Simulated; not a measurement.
The same ligand exchange along the group B, Al, Ga, In.

Program: an electronic-structure code. Geometries: PBE0-D4/def2-TZVP. ΔE: electronic, gas phase. CCSD(T)/CBS adds triple-zeta CCSD(T) − MP2 to the extrapolated MP2 energy (def2 sets, frozen cores). This one scheme is used for every species. def2 core potentials past Kr. For Ga, In outer-core shells are correlated without core-valence functions, which leaves a few kJ/mol of doubt a bond. Scalar relativity is left out up to krypton. Each species was taken in one conformer, which may not be the lowest.

```tsv
reaction	HF/CBS(def2) (eV)
`COB(F)S` + H–F → `COB(F)F` + H₂S	-1.12
`C[O][Al]([F])[SH]` + H–F → `C[O][Al]([F])[F]` + H₂S	-0.84
`C[O][Ga]([F])[SH]` + H–F → `C[O][Ga]([F])[F]` + H₂S	-0.01
`C[O][In]([F])[SH]` + H–F → `C[O][In]([F])[F]` + H₂S	0.38
```

(1) Give the CCSD(T)/CBS values in the same order. (Best estimate.)

Largest T1 diagnostic: 0.017, for `C[O][In]([F])[F]`.

Results:

(1) The calculation gave: -0.80, -0.66, 0.26, 0.55 eV.

Wall times of runs on species here: PBE0-D4/def2-TZVP vibrational analysis (8 runs), 1.2 s to 5.2 min each. They ran on 2 to 4 threads of AMD EPYC 7R13 or Intel Xeon at 2.8 GHz (where recorded), plus one NVIDIA H100 GPU for one of the runs. Some shared hosts and GPUs; development build.
